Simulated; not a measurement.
A set of 12 reactions (redistribution), with CCSD(T)/CBS values in kJ/mol:

```
                                                                                     reaction     ΔE
    `[NH2][Al]([NH2])[F]` + `[F][GaH][O][SiH3]` → `[NH2][AlH][NH2]` + `[F][Ga]([F])[O][SiH3]`  129.1
               `F[SiH2][InH2]` + `CB/N=[CH]\[GaH2]` → `F[SiH2]/N=[CH]/[GaH2]` + `C[BH][InH2]`   40.6
           `F[SiH2][GaH2]` + `[CH3][Al]1[CH]=[CH]1` → `[SiH3][GaH2]` + `[CH3][Al]1[CH]=[C]1F`  174.6
                                `CO[Si](F)(Cl)SC` + `NB(F)Cl` → `CO[Si](F)(Cl)Cl` + `CSB(N)F`  -10.8
       `[NH2][Al]([NH2])[F]` + `C[SiH](O)O[SiH3]` → `[NH2][Al]([OH])[F]` + `C[SiH](N)O[SiH3]`    2.9
                      `I[SiH]1C=CN1` + `[CH3][GaH][F]` → `C1=C[SiH2]N1` + `[CH3][Ga]([F])[I]`  -39.7
           `[F][GaH][CH2]S` + `F[CH]([SiH3])[SnH3]` → `S[CH2][GaH2]` + `F[SiH2][CH](F)[SnH3]`  -40.6
                          `CS[SiH2][SeH]` + `O=[CH][GeH3]` → `CS[SiH3]` + `O=[CH][GeH2][SeH]`    6.7
                          `C[Se][AlH][F]` + `C[SiH2]B(F)F` → `C[SiH2][AlH][F]` + `C[Se]B(F)F`   41.6
                            `[SiH3][Se]BCl` + `B[SiH](F)CC` → `B[SiH](F)BCl` + `CC[Se][SiH3]`  132.9
                     `[BH2][AlH][CH2][SiH3]` + `COCBC=N` → `N=[CH][AlH][CH2][SiH3]` + `BBCOC`   -6.3
`[OH][Al]1[CH2][CH2]1` + `[SiH3][BH][AlH][SiH3]` → `[SiH3][AlH][Al]1[CH2][CH2]1` + `OB[SiH3]`  -61.6
```

Calculated with an electronic-structure code (gas phase, PBE0-D4/def2-TZVP geometries, no zero-point term in ΔE). CBS: MP2 limit from def2 TZ/QZ plus the TZ coupled-cluster correction, frozen cores. This one scheme is used for every species. Double bonds are as drawn, so ΔE can hold a change between cis and trans. DFT in def2-TZVPP. B3LYP here is the variant with VWN-RPA as its local correlation; programs differ in this. Elements past krypton have def2 core potentials. For Ga, Ge, I, In, Se, Sn outer-core shells are correlated without core-valence functions, which leaves a few kJ/mol of doubt a bond. Scalar relativity is left out up to krypton. One conformer a species, not always the lowest. Close contacts that the SMILES don't draw, and that count in the energies: H···Ga 2.00 Å in `CB/N=[CH]\[GaH2]`; Ga···N 2.25 Å in `F[SiH2]/N=[CH]/[GaH2]`; S···Ga 2.77 Å in `[F][GaH][CH2]S`; Ga···S 2.62 Å in `S[CH2][GaH2]`.

Q: Give the mean, mean absolute and largest difference (level minus CCSD(T)/CBS, kJ/mol) for: r2SCAN-D4, PBE0-D4, B3LYP-D4, ωB97X-V, B2PLYP, r2SCAN, B3LYP, HF/def2-TZVPP, SCS-MP2/def2-TZVPP, CCSD/def2-TZVPP, CCSD(T)/def2-TZVPP, HF/def2-QZVPP, HF/CBS(def2), CCSD/CBS(def2). (Best estimate.)

A: The calculation gave: 
```csv
level,mean,mean absolute,largest
r2SCAN-D4,-3.0,5.0,-16.8
PBE0-D4,-2.8,6.8,-20.4
B3LYP-D4,-1.8,4.7,-12.4
ωB97X-V,-1.4,3.9,-12.7
B2PLYP,-1.9,3.6,6.2
r2SCAN,-3.3,5.3,-16.8
B3LYP,-2.9,5.8,-12.3
HF/def2-TZVPP,-0.2,7.0,-14.8
SCS-MP2/def2-TZVPP,-1.0,3.2,-9.7
CCSD/def2-TZVPP,-1.4,2.7,-7.4
CCSD(T)/def2-TZVPP,-2.1,3.3,-8.7
HF/def2-QZVPP,0.1,7.2,-13.9
HF/CBS(def2),0.1,7.2,-13.8
CCSD/CBS(def2),0.7,1.6,5.7
```

The largest T1 diagnostic in the set is 0.017, for `[SiH3][AlH][Al]1[CH2][CH2]1` (customary mark 0.02).

CCSD(T)/CBS is a level of theory with its own doubt, and the functionals carry their triple-zeta basis error, so these figures describe this set and don't rank the functionals.

Wall times of runs on species here (6 to 14 atoms): PBE0-D4/def2-TZVPP single point (47 runs), 1.1 to 5.5 s each on 2 to 4 threads, plus one NVIDIA H100 GPU for 3 of the runs; r2SCAN-D4/def2-TZVPP single point (47 runs), 1.9 to 9 s each on 2 to 4 threads, plus one NVIDIA H100 GPU for 3 of the runs; wB97X-V/def2-TZVPP single point (47 runs), 2.9 to 15 s each on 2 to 4 threads, plus one NVIDIA H100 GPU for 3 of the runs; PBE0-D4/def2-TZVP relaxation (47 runs), 6 s to 3.4 min each on 2 to 4 threads, plus one NVIDIA H100 GPU for 5 of the runs; CCSD(T)/def2-TZVPP single point (47 runs), 3.7 s to 9.5 min each on 2 to 4 threads, plus one NVIDIA H100 GPU for 6 of the runs; CCSD(T)/def2-QZVPP single point (2 runs), 22 s to 8.8 min each on 2 to 4 threads, plus one NVIDIA H100 GPU for one of the runs. They ran on various AMD EPYC, Arm Neoverse and Intel Xeon processors (where recorded). Some hosts and some GPUs were shared, so the times are rough. The program was a development build.
